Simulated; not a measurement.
A geometry optimisation was started from the structure below. AlF2, start shape: linear; pre-relaxed with frozen-core MP2/def2-TZVP. The geometry shown is the pre-relaxed one.

```xyz
3

Al     0.0000     0.0000     0.0000
F      0.0000     0.0000     1.6586
F      0.0000     0.0000    -1.6586
```
Charge 0, spin multiplicity 2.

Q: What does the optimisation end at, by frozen-core CCSD(T)/def2-TZVP, unrestricted as run?

A: After 3 energy evaluations the energy has fallen by 0.01 kcal/mol and the intended bonds are there, in a shape that is linear. The end point (D∞h): saddle of order 2, 337i, 337i cm⁻¹. The lowest imaginary mode moves mainly Al1, F2, F3. The symmetry of the start probably held the run here.
Followed downhill from there, the structure relaxes by a further 17.6 kcal/mol and now the bonds are those of the previous point, in a shape that is bent, 119° (now against before: sorted bond angles differing by up to 61°). The end point (C2v): minimum.

Final geometry:
Bond lengths (Å): Al1–F2 1.648, Al1–F3 1.648; angles (°): F2–Al1–F3 119.4.

At the end point <S²> of the reference = 0.75. Bonds are judged by distance (1.2 times the sum of covalent radii, 1.32 for bridging hydrogen, 1.5 where pieces are held stiffly; atoms across a flat four-ring of two O, N, S or halogen bridges, and doubly bridged s-block atoms, are not joined).
